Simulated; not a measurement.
Consider the cleavage of the Zn–In bond: `[OH][InH][ZnH]` + HBr → `[ZnH][Br]` + `[OH][InH2]`.

Program: an electronic-structure code. Geometries: PBE0-D4/def2-TZVP. ΔE: electronic, gas phase. CCSD(T)/CBS is the MP2 limit (def2-TZVPP, def2-QZVPP) plus CCSD(T) − MP2 in def2-TZVPP, frozen cores. Functionals use def2-TZVPP. Elements past krypton have def2 core potentials. For Br, In outer-core shells are correlated without core-valence functions, which leaves a few kJ/mol of doubt a bond. Scalar relativity is left out up to krypton. One conformer a species, not always the lowest.

```
         level  ΔE (kcal/mol)
      PBE-QIDH          -22.2
          PBE0          -20.6
 HF/def2-QZVPP          -26.4
MP2/def2-QZVPP          -21.4
```

Question: What does CCSD(T)/CBS give? (An estimate is asked.)

Answer: The calculation gave: -21.2 kcal/mol. The listed levels differ from it by -1.0, 0.6, -5.2, -0.2 kcal/mol.

Largest T1 diagnostic among the species: 0.017.

Leaving LDA and LC-ωPBE aside and taking each functional with its dispersion term where it has one, the values, not all of them listed here, spread over 4.6 kcal/mol, from r2SCAN0-D4 to BLYP-D4. LDA lies −0.8 kcal/mol from PBE without D4. From BLYP to BHLYP (50 % exact exchange), in def2-TZVPP and without D4, ΔE moves by −4.2 kcal/mol. At CCSD(T), def2-SVP lies +1.6 kcal/mol from the extrapolated value and def2-TZVPP +0.2 kcal/mol.

Wall-clock times of runs on species here (2 to 6 atoms): CCSD(T)/def2-SVP single point (2 runs), 0.45 to 0.96 s each on 2 threads; PBE0-D4/def2-TZVP vibrational analysis (3 runs), 3.5 to 61 s each on 2 to 4 threads. They ran on AMD EPYC 7R13 or Arm Neoverse V1. The hosts were shared, and the program was a development build.
